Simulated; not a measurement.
The erbium ion Er2+, 66 electrons, occupied as [Kr] 4d10 4f13 5s2 5p5 (not the ground configuration). Method: Dirac Kohn-Sham, PBE, spin-unpolarised, spherical densities, point nucleus; open shells are shared between the two j in proportion to 2j + 1; computed with a radial shooting solver on a logarithmic mesh with Libxc functionals.

X-ray form factor f0, the Fourier transform of the density (f0(0) = 66):

sin(theta)/lambda (1/angstrom),f0 (electrons)
0.05,65.322
0.1,63.416
0.15,60.609
0.2,57.287
0.25,53.787
0.3,50.346
0.4,44.100
0.5,38.851
0.6,34.444
0.8,27.500
1,22.565
1.25,18.593
1.5,16.111
2,12.609

Cost: the run behind this took 0.29 s on one thread of Arm Neoverse N1. The host was shared, so the time is rough.
